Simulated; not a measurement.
Valence configurations of Sg II (all share [Rn]). Calculated with a radial shooting solver on a logarithmic mesh with Libxc functionals: Dirac Kohn-Sham, PBE, spin-unpolarised, spherical densities, finite nucleus; open shells are shared between the two j in proportion to 2j + 1; Fermi nuclear charge, rms radius 5.97 fm (estimated from 0.836 A^(1/3) + 0.57 fm). Energies are relative to 5f14 6d3 7s2; eigenvalues in eV.

valence               E (eV)  e(5f5/2)  e(5f7/2)  e(6d3/2)  e(6d5/2)  e(7p1/2)
5f14 6d3 7s2           0.000   -40.472   -36.770   -12.828   -11.232         -
5f14 6d2 7s2 7p1       5.339   -44.047   -40.339   -15.391   -13.642   -10.101
5f14 6d1 7s2 7p2      12.001   -47.698   -43.982   -17.938   -16.036   -11.444
5f14 6d3 7p2          14.592   -44.018   -40.313   -15.699   -13.972   -10.518
5f13.5 6d3 7s1 7p1.5  24.224   -46.950   -43.181   -16.281   -14.439   -10.475
5f13 6d4 7s2          28.725   -46.260   -42.432   -14.183   -12.375         -
5f13.5 6d3 7p2.5      32.138   -48.660   -44.889   -17.651   -15.746   -11.318
5f13 6d3 7s2 7p1      35.159   -49.943   -46.109   -16.864   -14.903   -10.411
5f13 6d3 7p3          51.692   -53.379   -49.541   -19.642   -17.560   -12.111
5f12 6d3 7s2 7p2      78.512   -59.686   -55.718   -21.032   -18.710   -12.080

NIST lists [Rn] 5f14 6d3 7s2 as the ground configuration; this level of theory agrees among the configurations tried. The energies are those of spherical spin-averaged densities, not of single terms.

Run times: 10 timed runs behind this needed 0.27 to 0.29 s of wall time each (median 0.29 s), on one thread (processor not recorded).
